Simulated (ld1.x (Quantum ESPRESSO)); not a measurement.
## Pseudopotential generation for W: PAW, PBEsol, scalar-relativistic.

Input for ld1.x (Quantum ESPRESSO) 7.5:

```
&input
   title='W', zed=74., rel=1, dft='PBESOL', iswitch=3,
   config='[Xe] 4f14 5d4 6s2 6p0',
   nld=3, rlderiv=2.45, eminld=-8.0, emaxld=5.0, deld=0.04
 /
 &inputp
   pseudotype=3, lpaw=.true., tm=.true., lloc=-1, rcloc=1.90,
   nlcc=.true., new_core_ps=.true., rcore=1.50,
   which_augfun='BESSEL', rmatch_augfun=1.35,
   file_pseudopw='W.UPF', file_wfcaegen='ae.wfc', file_wfcncgen='nc.wfc', file_beta='beta', file_chi='chi', file_wfcusgen='us.wfc'
 /
6
5S  1  0   2.00   0.00  1.35  1.55  0.0
6S  2  0   2.00   0.00  1.35  1.55  0.0
5P  2  1   6.00   0.00  1.90  2.25  0.0
6P  3  1   0.00   0.00  1.90  2.25  0.0
5D  3  2   4.00   0.00  1.45  1.75  0.0
5D  3  2   0.00   5.05  1.45  1.75  0.0
 &test
   configts(1)='5s2 5p6 5d4 6s2 6p0'
 /
```

Command:

```bash
ld1.x < W.in > W.out
```

The program printed (shortened: banner, matrices, multipoles, cross overlaps and the repeated all-electron block are left out):

```
Program LD1 v.7.5
     --------------------------- All-electron run ----------------------------

     W
     scalar relativistic calculation

     atomic number is 74.00
     dft =PBESOL   lsd =0 sic =0 latt =0  beta=0.20 tr2=1.0E-14
     Exchange-correlation= PBESOL
                           (   1   4  10   8   0   0   0)
     mesh =1273 r(mesh) =  99.08072 a.u. xmin = -7.00 dx = 0.01250
     1 Ry =  13.60569312 eV, c = 137.03599908

     n l     nl                  e(Ry)          e(Ha)          e(eV)
     1 0     1S 1( 2.00)     -5106.1401     -2553.0700    -69472.5750
     2 0     2S 1( 2.00)      -881.3270      -440.6635    -11991.0646
     2 1     2P 1( 6.00)      -770.7920      -385.3960    -10487.1593
     3 0     3S 1( 2.00)      -202.9587      -101.4793     -2761.3933
     3 1     3P 1( 6.00)      -170.2322       -85.1161     -2316.1277
     4 0     4S 1( 2.00)       -41.8458       -20.9229      -569.3409
     4 1     4P 1( 6.00)       -31.1112       -15.5556      -423.2890
     3 2     3D 1(10.00)      -132.5923       -66.2962     -1804.0105
     5 0     5S 1( 2.00)        -5.8143        -2.9071       -79.1074
     5 1     5P 1( 6.00)        -3.1767        -1.5883       -43.2212
     4 2     4D 1(10.00)       -17.5123        -8.7561      -238.2667
     4 3     4F 1(14.00)        -2.4430        -1.2215       -33.2382
     5 2     5D 1( 4.00)        -0.3316        -0.1658        -4.5117
     6 0     6S 1( 2.00)        -0.4223        -0.2112        -5.7458
     6 1     6P 1( 0.00)        -0.0979        -0.0489        -1.3315

     final scf error:  2.3E-15 reached in  33 iterations

     Etot =  -32275.537659 Ry,  -16137.768830 Ha, -439131.060773 eV

     Ekin =   35567.121355 Ry,   17783.560677 Ha,  483915.338422 eV
     Encl =  -79818.466412 Ry,  -39909.233206 Ha,-1085985.559547 eV
     Eh   =   12611.683664 Ry,    6305.841832 Ha,  171590.697692 eV
     Exc  =    -635.876266 Ry,    -317.938133 Ha,   -8651.537340 eV

     normalization and overlap integrals

     s(1S/1S) =  1.000000  <r> =   0.0183  <r2> =    0.0005  r(max) =   0.0115
     s(2S/2S) =  1.000000  <r> =   0.0776  <r2> =    0.0071  r(max) =   0.0653
     s(2P/2P) =  1.000000  <r> =   0.0694  <r2> =    0.0059  r(max) =   0.0541
     s(3S/3S) =  1.000000  <r> =   0.2011  <r2> =    0.0462  r(max) =   0.1842
     s(3P/3P) =  1.000000  <r> =   0.2014  <r2> =    0.0470  r(max) =   0.1842
     s(4S/4S) =  1.000000  <r> =   0.4496  <r2> =    0.2282  r(max) =   0.4204
     s(4P/4P) =  1.000000  <r> =   0.4781  <r2> =    0.2601  r(max) =   0.4419
     s(3D/3D) =  1.000000  <r> =   0.1824  <r2> =    0.0390  r(max) =   0.1490
     s(5S/5S) =  1.000000  <r> =   1.0667  <r2> =    1.2791  r(max) =   0.9593
     s(5P/5P) =  1.000000  <r> =   1.2493  <r2> =    1.7719  r(max) =   1.0870
     s(4D/4D) =  1.000000  <r> =   0.5115  <r2> =    0.3032  r(max) =   0.4531
     s(4F/4F) =  1.000000  <r> =   0.6078  <r2> =    0.4646  r(max) =   0.4310
     s(5D/5D) =  1.000000  <r> =   2.0716  <r2> =    5.2601  r(max) =   1.4858
     s(6S/6S) =  1.000000  <r> =   3.1621  <r2> =   11.4190  r(max) =   2.6404
     s(6P/6P) =  1.000000  <r> =   4.7859  <r2> =   27.0086  r(max) =   3.7004

     ------------------------ End of All-electron run ------------------------

     --------------------- Generating PAW atomic setup --------------------

      Generating local potential from pseudized AE potential:
      Matching radius rcloc =   1.9000

      Local pseudo, rcloc= 1.908 Estimated cut-off energy=     6.91 Ry

      Computing core charge for nlcc:

       r > 1.50 : true rho core
      Core charge pseudized with two Bessel functions
      Integrated core pseudo-charge :   4.29
      Wfc-us  5S rcutus= 1.562  Estimated cut-off energy=    22.12 Ry
      Wfc-us  6S rcutus= 1.562  Estimated cut-off energy=    43.16 Ry
      Wfc-us  5P rcutus= 2.273  Estimated cut-off energy=    16.98 Ry
      Wfc-us  6P rcutus= 2.273  Estimated cut-off energy=    31.80 Ry
      Wfc-us  5D rcutus= 1.770  Estimated cut-off energy=    36.02 Ry
      Wfc-us  5D rcutus= 1.770  Estimated cut-off energy=    63.91 Ry

     Required augmentation: BESSEL   radius:    1.350000
     Suggested rho cutoff for augmentation:  53.58 Ry

     Estimated PAW energy = -749.915463 Ryd

     ------------------- End of pseudopotential generation -------------------

     Computing logarithmic derivative in   2.46503
     Computing logarithmic derivative in   2.46503
     Computing the partial wave expansion
     R is outside the sphere for l=    0 j= 0.00
     R is outside the sphere for l=    0 j= 0.00
     R is outside the sphere for l=    1 j= 0.00
     R is outside the sphere for l=    1 j= 0.00
     R is outside the sphere for l=    2 j= 0.00
     R is outside the sphere for l=    2 j= 0.00

     ---------------------- Testing the pseudopotential ----------------------

     W
     scalar relativistic calculation

     atomic number is 74.00   valence charge is 14.00
     dft = SLA  PW   PSX  PSC   lsd =0 sic =0 latt =0  beta=0.20 tr2=1.0E-14
     mesh =1273 r(mesh) =  99.08072 xmin = -7.00 dx = 0.01250

     n l     nl             e AE (Ry)        e PS (Ry)    De AE-PS (Ry)
     1 0     5S   1( 2.00)       -5.81428       -5.81451        0.00023
     2 1     5P   1( 6.00)       -3.17670       -3.17671        0.00002
     3 2     5D   1( 4.00)       -0.33160       -0.33164        0.00003
     2 0     6S   1( 2.00)       -0.42231       -0.42225       -0.00005
     3 1     6P   1( 0.00)       -0.09787       -0.09791        0.00004

     eps = 7.9E-15  iter =160

     Etot =  -32275.537659 Ry,  -16137.768830 Ha, -439131.060773 eV
     Etotps =  -749.915452 Ry,    -374.957726 Ha,  -10203.119515 eV

     Ekin =     256.906297 Ry,     128.453149 Ha,    3495.388243 eV
     Encl =    -478.486198 Ry,    -239.243099 Ha,   -6510.136376 eV
     Ehrt =     107.537192 Ry,      53.768596 Ha,    1463.118031 eV
     Ecxc =    -635.872743 Ry,    -317.936372 Ha,   -8651.489412 eV
     (Ecc =      -5.598466 Ry,      -2.799233 Ha,     -76.171010 eV)

     ---------------------- End of pseudopotential test ----------------------
```

The ghost test of this file was not conclusive. Its overlap operator is not positive definite in a basis up to 400 Ry (lowest eigenvalue s -1.39, p -0.95), so the file is unfit for use: the generalised eigenproblem breaks down once the basis is large enough, and its test numbers describe a broken file.

Generation and configuration tests took about 3.3 s on one core of a shared server CPU.

Transferability test of the new file with ld1.x, input:

```
&input
   title='W', zed=74., rel=1, dft='PBESOL', iswitch=2,
   config='[Xe] 4f14 5d4 6s2 6p0'
 /
 &test
   file_pseudo='W.UPF', nconf=8,
   configts(1)='5s2 5p6 5d4 6s2 6p0',
   configts(2)='5s2 5p6 5d4 6s1 6p0',
   configts(3)='5s2 5p6 5d4 6s0 6p0',
   configts(4)='5s2 5p6 5d3 6s0 6p0',
   configts(5)='5s2 5p6 5d4 6s1 6p1',
   configts(6)='5s2 5p5 5d4 6s2 6p0',
   configts(7)='5s2 5p6 5d4 6s0 6p1',
   configts(8)='5s2 5p6 5d3 6s2 6p1'
 /
```

```bash
ld1.x < W.test.in > W.test.out
```

Pseudopotential blocks of its output, shortened (energy terms left out; the distinct warnings before each block abridged to one line each):

```
     ---------------------- Testing the pseudopotential ----------------------

     n l     nl             e AE (Ry)        e PS (Ry)    De AE-PS (Ry)
     1 0     5S   1( 2.00)       -5.81428       -5.81451        0.00023
     2 1     5P   1( 6.00)       -3.17670       -3.17671        0.00002
     3 2     5D   1( 4.00)       -0.33160       -0.33164        0.00003
     2 0     6S   1( 2.00)       -0.42231       -0.42225       -0.00005
     3 1     6P   1( 0.00)       -0.09787       -0.09791        0.00004

     eps = 8.7E-15  iter = 42

     Etot =  -32275.537659 Ry,  -16137.768830 Ha, -439131.060774 eV
     Etotps =  -749.915452 Ry,    -374.957726 Ha,  -10203.119514 eV

     ---------------------- End of pseudopotential test ----------------------

          Warning: convergence not achieved
     ---------------------- Testing the pseudopotential ----------------------

     n l     nl             e AE (Ry)        e PS (Ry)    De AE-PS (Ry)
     1 0     5S   1( 2.00)       -6.36615       -6.35932       -0.00683  !
     2 1     5P   1( 6.00)       -3.73018       -3.72637       -0.00382
     3 2     5D   1( 4.00)       -0.86540       -0.86398       -0.00142
     2 0     6S   1( 1.00)       -0.89848       -0.89888        0.00041
     3 1     6P   1( 0.00)       -0.49824       -0.49815       -0.00009

     eps = 1.7E-04  iter =201

     Etot =  -32274.881712 Ry,  -16137.440856 Ha, -439122.136149 eV
     Etotps =  -749.264165 Ry,    -374.632083 Ha,  -10194.258302 eV
     dEtot_ae =       0.655948 Ry
     dEtot_ps =       0.651287 Ry,   Delta E=       0.004661 Ry

     ---------------------- End of pseudopotential test ----------------------
```

The test run then stopped with an error in new_paw_hamiltonian: “negative rho”.
